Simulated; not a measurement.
Species: Pu+. Configuration: [Rn] 5f6 7p1 (not the ground configuration). All-electron calculation, scalar-relativistic Kohn-Sham, PBEsol, spin-polarised, spherical densities, point nucleus; open shells are filled with parallel spins first (spin-orbit coupling, left out, can overturn this in heavy ions). Program: a radial shooting solver on a logarithmic mesh with Libxc functionals.

Normalised radial functions P(r) = r R(r), r in bohr:

r	6s up	6p up	5f up
0.0005334	0.0482	0.0009	0.0000
0.0008689	0.0661	0.0019	0.0000
0.001416	0.0881	0.0040	0.0000
0.002324	0.1125	0.0088	0.0000
0.003787	0.1315	0.0188	0.0000
0.006169	0.1302	0.0386	0.0000
0.01005	0.0834	0.0742	0.0001
0.0165	-0.0311	0.1266	0.0008
0.02688	-0.1697	0.1650	0.0043
0.04379	-0.1688	0.1069	0.0203
0.07134	0.1104	-0.1042	0.0790
0.1172	0.2591	-0.2147	0.2332
0.1908	-0.2417	0.1449	0.4277
0.3109	-0.1858	0.2385	0.3315
0.5065	0.5653	-0.4055	-0.2829
0.8317	-0.3014	-0.0519	-0.8600
1.355	-1.0135	0.8399	-0.7954
2.207	-0.4140	0.6394	-0.4184
3.596	-0.0393	0.1418	-0.1361
5.905	-0.0005	0.0073	-0.0241
9.619	0.0000	0.0000	-0.0013
15.67	0.0000	0.0000	0.0000

6s up: eigenvalue -57.842 eV, 5 radial nodes at r = 0.0148, 0.0611, 0.157, 0.345, 0.747 bohr, <r> = 1.41 bohr, 90 % of the charge inside 2.01 bohr. 6p up: eigenvalue -30.920 eV, 4 radial nodes at r = 0.0578, 0.164, 0.377, 0.852 bohr, <r> = 1.76 bohr, 90 % of the charge inside 2.54 bohr. 5f up: eigenvalue -10.579 eV, 1 radial node at r = 0.419 bohr, <r> = 1.38 bohr, 90 % of the charge inside 2.26 bohr.

Time and hardware: the calculation behind this needed 0.44 s on one thread (processor not recorded).
